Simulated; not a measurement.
A set of 12 reactions (hydrogenolysis), with CCSD(T)/CBS values in kJ/mol:

| reaction | ΔE |
| --- | --- |
| `C=C(F)Cl` + H₂ → `C=CF` + HCl | -82.2 |
| `[CH3][AlH][TeH]` + H₂ → H₂Te + `[CH3][AlH2]` | 115.2 |
| `FC(F)(F)[O][GeH2][Cl]` + H₂ → `[Cl][GeH3]` + `OC(F)(F)F` | 17.1 |
| `CO[SiH](F)[SiH3]` + H₂ → `F[SiH2][SiH3]` + CH₃OH | 94.0 |
| `[OH][Al]([OH])[SiH3]` + H₂ → `[OH][AlH][OH]` + SiH₄ | -11.6 |
| `COC(C)=O` + H₂ → `COC=O` + CH₄ | -39.0 |
| `BN([SiH2][SiH3])[SiH2]Cl` + H₂ → BH₃ + `[SiH3][SiH2]N[SiH2]Cl` | 110.1 |
| `O[SiH2]C#[C][GeH3]` + H₂ → `C#[C][GeH3]` + `O[SiH3]` | 26.1 |
| `C[CH2][AlH][SH]` + H₂ → `[AlH2][SH]` + `CC` | -28.6 |
| `FC(F)(F)C(F)(F)F` + H₂ → `FC(F)F` + `FC(F)F` | -74.4 |
| `O[SiH2][CH2][ZnH]` + H₂ → `O[SiH3]` + `[CH3][ZnH]` | 10.3 |
| `[CH3][Zn][PH2]` + H₂ → `[CH3][ZnH]` + PH₃ | 39.5 |

Calculated with an electronic-structure code (gas phase, PBE0-D4/def2-TZVP geometries, no zero-point term in ΔE). CBS: MP2 limit from def2 TZ/QZ plus the TZ coupled-cluster correction, frozen cores. This one scheme is used for every species. Functionals use def2-TZVPP. B3LYP here is the variant with VWN-RPA as its local correlation; programs differ in this. Elements past krypton have def2 core potentials. For Ge, Te outer-core shells are correlated without core-valence functions, which leaves a few kJ/mol of doubt a bond. Scalar relativity is left out up to krypton. One conformer a species, not always the lowest.

**Question.** Give the mean, mean absolute and largest difference (level minus CCSD(T)/CBS, kJ/mol) for: PBE-D4, r2SCAN-D4, PBE0-D4, B3LYP-D4, ωB97X-V, ωB97M-V, B2PLYP, r2SCAN, PBE0, CCSD(T)/def2-TZVPP, HF/def2-QZVPP, MP2/def2-QZVPP, HF/CBS(def2), CCSD/CBS(def2). (An estimate is asked.)

**Answer.** Computed: 
```csv
level,mean,mean absolute,largest
PBE-D4,3.1,4.9,15.6
r2SCAN-D4,3.9,4.1,12.4
PBE0-D4,-0.6,3.1,-7.9
B3LYP-D4,-2.1,3.5,-8.9
ωB97X-V,-3.0,4.7,-11.8
ωB97M-V,-1.6,3.3,-9.4
B2PLYP,-6.2,6.2,-10.8
r2SCAN,2.3,2.8,11.5
PBE0,-5.7,7.0,-14.9
CCSD(T)/def2-TZVPP,-2.7,2.7,-9.4
HF/def2-QZVPP,-23.8,23.8,-33.2
MP2/def2-QZVPP,4.2,5.1,9.5
HF/CBS(def2),-23.8,23.8,-33.2
CCSD/CBS(def2),-5.0,5.0,-6.9
```

The largest T1 diagnostic in the set is 0.015, for `COC=O` (customary mark 0.02).

CCSD(T)/CBS is a level of theory with its own doubt, and the functionals carry their triple-zeta basis error, so these figures describe this set and don't rank the functionals.

Wall-clock times of runs on species here (2 to 15 atoms): PBE-D4/def2-TZVPP single point (34 runs), 0.1 to 7 s each on 2 to 4 threads, plus one NVIDIA H100 GPU for 2 of the runs; wB97X-V/def2-TZVPP single point (34 runs), 0.15 to 22 s each on 2 to 4 threads, plus one NVIDIA H100 GPU for 2 of the runs; CCSD(T)/def2-TZVPP single point (31 runs), 0.1 s to 8.8 min each on 2 to 4 threads, plus one NVIDIA H100 GPU for 3 of the runs; PBE0-D4/def2-TZVP vibrational analysis (31 runs), 0.15 s to 6.4 min each on 2 to 4 threads, plus one NVIDIA H100 GPU for one of the runs. They ran on various AMD EPYC, Arm Neoverse and Intel Xeon processors (where recorded). Some hosts and some GPUs were shared with other jobs. The program was a development build.
